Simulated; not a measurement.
Species: the einsteinium ion Es2+. Configuration: [Rn] 5f11. Method: scalar-relativistic Kohn-Sham, SCAN, spin-polarised, spherical densities, finite nucleus; open shells are filled with parallel spins first (spin-orbit coupling, left out, can overturn this in heavy ions); meta-GGA in the generalised Kohn-Sham scheme; Fermi nuclear charge, rms radius 5.85 fm (estimated from 0.836 A^(1/3) + 0.57 fm); computed with a radial shooting solver on a logarithmic mesh with Libxc functionals.

Unscreened Slater integrals over Kohn-Sham orbitals (eV). They are taken over the spin-up orbitals.

integral    value
F0(5f,5f)  22.001
F2(5f,5f)  10.777
F4(5f,5f)  6.9964
F6(5f,5f)  5.1236
F0(5f,6p)  17.143
F2(5f,6p)  7.4279
G2(5f,6p)  4.8682
G4(5f,6p)  3.5675
F0(5f,6s)  20.086
G3(5f,6s)  6.2022
F0(6p,6p)  15.101
F2(6p,6p)  8.2694
F0(6p,6s)  16.646
G1(6p,6s)  10.161
F0(6s,6s)  19.047

Derived for the open shells (J is the average intra-shell exchange parameter used in DFT+U). 5f: F4/F2 = 0.649, F6/F2 = 0.475, J = (286 F2 + 195 F4 + 250 F6)/6435 = 0.8901 eV.

The calculation behind this took 0.31 s of wall time on one thread (processor not recorded).
